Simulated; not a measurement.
Results of a calculation; reference values are marked as such.
Bk+, configuration [Hg] 5f9 6p5 7s2 (not the ground configuration). Code: a radial shooting solver on a logarithmic mesh with Libxc functionals. Model: scalar-relativistic Kohn-Sham, PBE, spin-polarised, spherical densities, finite nucleus; open shells are filled with parallel spins first (spin-orbit coupling, left out, can overturn this in heavy ions); Fermi nuclear charge, rms radius 5.82 fm (estimated from 0.836 A^(1/3) + 0.57 fm).

Local quantities along the radius. ELF = 1/(1 + alpha^2) is the electron localisation function; alpha = (tau - tau_W)/tau_unif compares the Pauli kinetic energy density with that of the uniform gas (summed over spins). tau is taken from the large components.

```
   r/bohr * ELF (the largest magnitude, 0.999, reaches the edge; | marks zero)
 0.001571 |                                                      *
 0.002146 |                                                      *
 0.002955 |                                                      *
 0.004037 |                                                      *
 0.005559 |                                                     *
 0.007595 |                                                   *
  0.01046 |                                        *
   0.0144 |                      *
  0.01968 |                  *
   0.0271 |                               *
  0.03702 |                                        *
  0.05098 |                               *
  0.07021 |                  *
  0.09592 |                                *
   0.1321 |                                   *
   0.1805 |                 *
   0.2485 |                                 *
   0.3422 |                                   *
   0.4675 |               *
   0.6439 |                                 *
   0.8796 |                            *
    1.211 |                        *
    1.655 |                         *
    2.279 |            *
    3.138 |            *
    4.288 |                                       *
    5.905 |                                                  *
    8.067 |                                              *
```

On this mesh the ELF has minima near r = 0.017, 0.070, 0.18, 0.47, 1.0, 2.7 bohr, which separate the shells, and maxima near 0.037 (0.75), 0.11 (0.70), 0.29 (0.71), 0.76 (0.63), 1.4 (0.49), 5.9 (0.92).

Timing: the calculation behind this took 0.38 s (wall time) on one thread (processor not recorded).
